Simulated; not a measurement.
Results of a calculation; reference values are marked as such.
Effect of the nuclear size on the curium ion Cm3+, [Rn] 5f7. Code: a radial shooting solver on a logarithmic mesh with Libxc functionals. Model: Dirac Kohn-Sham, exchange-only LDA, spin-unpolarised, spherical densities, finite nucleus; open shells are shared between the two j in proportion to 2j + 1; Fermi nuclear charge, rms radius 5.8153 fm. The rms radius is varied about that value; shifts are against it.

| rms radius (fm) | total energy shift (eV) | density at nucleus (e/bohr^3) | 1s1/2 shift (meV) | 2s1/2 shift (meV) | 5p1/2 shift (meV) | 6s1/2 shift (meV) | 6p1/2 shift (meV) | 5f7/2 shift (meV) | 7s1/2 (empty) shift (meV) |
|---|---|---|---|---|---|---|---|---|---|
| 4.6581 | -197 | 9.918e+06 | -75100 | -13200 | -15.8 | -46.2 | -2.35 | 3.83 | -8.26 |
| 5.5013 | -55.0 | 8.937e+06 | -21000 | -3700 | -4.43 | -12.9 | -0.659 | 1.07 | -2.31 |
| 5.8153 | 0 | 8.632e+06 | 0.000 | 0.000 | 0.000 | 0.000 | 0.000 | 0.000 | 0.000 |
| 6.3678 | 99.5 | 8.155e+06 | 38000 | 6690 | 8.06 | 23.3 | 1.20 | -1.94 | 4.18 |
| 6.9958 | 217 | 7.686e+06 | 82800 | 14600 | 17.6 | 50.8 | 2.62 | -4.22 | 9.09 |

Slopes of the eigenvalues against <r^2> in GHz/fm^2, as finite differences over the two radii next to the reference (eigenvalue slopes, not the field-shift constants of lines): 1s1/2 1390000, 2s1/2 244000, 5p1/2 294, 6s1/2 852, 6p1/2 43.7, 5f7/2 -70.7, 7s1/2 (empty) 152.

Run times: 5 timed runs behind this needed 0.21 s of wall time each, on one thread of Arm Neoverse V2. The hosts were shared with other jobs, which can slow a run.
